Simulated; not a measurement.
Values are calculated unless marked as measured or tabulated.
Isoelectronic series with 18 electrons, each ion in its NIST ground configuration. Code: a radial shooting solver on a logarithmic mesh with Libxc functionals. Model: Dirac Kohn-Sham, PBE, spin-unpolarised, spherical densities, finite nucleus; Fermi nuclear charge, rms radius of each element as measured or else 0.836 A^(1/3) + 0.57 fm. Total energies (hartree) and mean radii <r> (bohr) (* marks an orbital that is empty in some or all of the ions):

\begin{tabular}{lrrrrrrrr}
ion & configuration & E (hartree) & 3d5/2* & 3d3/2* & 3p3/2 & 3p1/2 & 3s1/2 & 2p3/2 \\ \hline
La39+ & [Ar] & -7242.8155 & 0.2271 & 0.2242 & 0.2579 & 0.2487 & 0.2616 & 0.09488 \\
Tb47+ & [Ar] & -9692.1895 & 0.1930 & 0.1898 & 0.2198 & 0.2094 & 0.2214 & 0.08189 \\
Ta55+ & [Ar] & -12565.6779 & 0.1678 & 0.1641 & 0.1911 & 0.1794 & 0.1906 & 0.07190 \\
Tl63+ & [Ar] & -15907.0327 & 0.1483 & 0.1443 & 0.1687 & 0.1556 & 0.1660 & 0.06396 \\
Ac71+ & [Ar] & -19775.3389 & 0.1328 & 0.1284 & 0.1507 & 0.1361 & 0.1457 & 0.05750 \\
Bk79+ & [Ar] & -24253.5101 & 0.1202 & 0.1153 & 0.1359 & 0.1195 & 0.1286 & 0.05212 \\
Db87+ & [Ar] & -29460.6114 & 0.1096 & 0.1044 & 0.1234 & 0.1050 & 0.1136 & 0.04756 \\
\end{tabular}

Cost: 7 timed runs behind this took 0.06 to 0.07 s of wall time each (median 0.06 s), on one thread (processor not recorded).
